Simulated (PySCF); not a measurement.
C₃H₆F₂Si. Atoms are numbered in the order given.

```xyz
12

F      0.8770     1.9206     0.0000
Si    -0.5804     1.1813     0.0000
C     -0.2008    -0.6526     0.0000
F     -1.3614    -1.4111     0.0000
C      0.9610    -1.2396    -0.7536
C      0.9610    -1.2396     0.7536
H     -1.3169     1.5847     1.2253
H     -1.3169     1.5847    -1.2253
H      1.6368    -0.5630    -1.2848
H      0.7594    -2.1884    -1.2581
H      1.6368    -0.5630     1.2848
H      0.7594    -2.1884     1.2581
```

Coordinates come from a B3LYP-D3(BJ)/def2-SVP optimisation. This is a generated structure with no PubChem entry under its InChIKey; it may be hypothetical. Other conformers were not sampled.

These are PBE/def2-TZVP (PySCF) values and carry that method's errors.

ESP charges are fitted to the potential on shells at 1.4 to 2.0 van der Waals radii. Atomic charges (e):

```json
[
 {"atom": "F1", "Mulliken": "-0.30", "ESP fit": "-0.21", "meta-Löwdin": "-0.49", "Löwdin": "0.00"},
 {"atom": "Si2", "Mulliken": "0.42", "ESP fit": "0.33", "meta-Löwdin": "0.89", "Löwdin": "0.24"},
 {"atom": "C3", "Mulliken": "0.17", "ESP fit": "0.12", "meta-Löwdin": "0.04", "Löwdin": "-0.45"},
 {"atom": "F4", "Mulliken": "-0.20", "ESP fit": "-0.17", "meta-Löwdin": "-0.29", "Löwdin": "0.15"},
 {"atom": "C5", "Mulliken": "-0.26", "ESP fit": "-0.34", "meta-Löwdin": "-0.25", "Löwdin": "-0.22"},
 {"atom": "C6", "Mulliken": "-0.26", "ESP fit": "-0.34", "meta-Löwdin": "-0.25", "Löwdin": "-0.22"},
 {"atom": "H7", "Mulliken": "-0.03", "ESP fit": "-0.04", "meta-Löwdin": "-0.10", "Löwdin": "-0.03"},
 {"atom": "H8", "Mulliken": "-0.03", "ESP fit": "-0.04", "meta-Löwdin": "-0.10", "Löwdin": "-0.03"},
 {"atom": "H9", "Mulliken": "0.13", "ESP fit": "0.17", "meta-Löwdin": "0.13", "Löwdin": "0.14"},
 {"atom": "H10", "Mulliken": "0.13", "ESP fit": "0.18", "meta-Löwdin": "0.14", "Löwdin": "0.14"},
 {"atom": "H11", "Mulliken": "0.13", "ESP fit": "0.17", "meta-Löwdin": "0.13", "Löwdin": "0.14"},
 {"atom": "H12", "Mulliken": "0.13", "ESP fit": "0.18", "meta-Löwdin": "0.14", "Löwdin": "0.14"}
]
```

Computed Mayer and Wiberg (Löwdin basis) orders of the bonds:
| bond | Mayer | Wiberg |
|---|---|---|
| F1–Si2 | 1.09 | 1.69 |
| Si2–C3 | 1.00 | 1.05 |
| C3–F4 | 1.03 | 1.61 |
| C3–C5 | 0.92 | 1.23 |
| C3–C6 | 0.92 | 1.23 |
| C5–C6 | 1.01 | 1.28 |
| Si2–H7 | 0.93 | 0.93 |
| Si2–H8 | 0.93 | 0.93 |
| C5–H9 | 0.93 | 0.86 |
| C5–H10 | 0.94 | 0.86 |
| C6–H11 | 0.93 | 0.86 |
| C6–H12 | 0.94 | 0.86 |
